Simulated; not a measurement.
## Worked example: C2HClF2 + C2H7FSi2 → C2HF3 + C2H7ClSi2

Species: C2HClF2 `FC(F)=CCl`, singlet; C2H7FSi2 `C=C[SiH2][SiH2]F`, singlet; C2HF3 (trifluoroethylene) `FC=C(F)F`, singlet; C2H7ClSi2 `C=C[SiH2][SiH2]Cl`, singlet. The partners trade Cl for F: C–Cl and Si–F bonds give way to C–F and Si–Cl.

Shapes, held fixed at every level: PBE0-D4/def2-TZVP. Flexible molecules stand in one conformer, not always the lowest. Programs: an electronic-structure code. The zero-point and thermal change to 298 K, harmonic and unscaled (PBE0-D4/def2-TZVP), is +0.9 kJ/mol.

At CCSD(T)/CBS estimate; 1 Eh = 2625.50 kJ/mol:

| species | energy (Eh) |
| --- | --- |
| C2HClF2 | -736.019062 |
| C2H7FSi2 | -758.298565 |
| C2HF3 | -376.018607 |
| C2H7ClSi2 | -1118.274824 |

Q: Work out ΔH(298 K) of the reaction at this level.

A: 
1. Products less reactants: (-376.018607) + (-1118.274824) − [(-736.019062) + (-758.298565)] = 0.024196 Eh = +63.5 kJ/mol.
2. With the thermal change: +63.5 + (+0.9) = +64.4 kJ/mol.

Other levels give +36.9 (HF/def2-SVP) to +58.0 kJ/mol (r2SCAN0-D4/def2-TZVPP). No measured value is set beside it here. The CBS estimate extrapolates MP2 from def2-TZVPP and def2-QZVPP and adds CCSD(T) − MP2 in the triple-zeta set, cores frozen. CCSD(T)/CBS estimate lies outside the range of all other levels here, so it shouldn't be taken on trust. The median of the other levels is +52.8 kJ/mol.

Cost: 20 of the runs behind this (inputs of 6 to 12 atoms) took 0.7 s to 3.5 min of wall time each (median 4.5 s), on 2 to 4 threads of Arm Neoverse V1 or Intel Xeon Platinum 8488C (where recorded). Some hosts were shared, and the program was a development build.
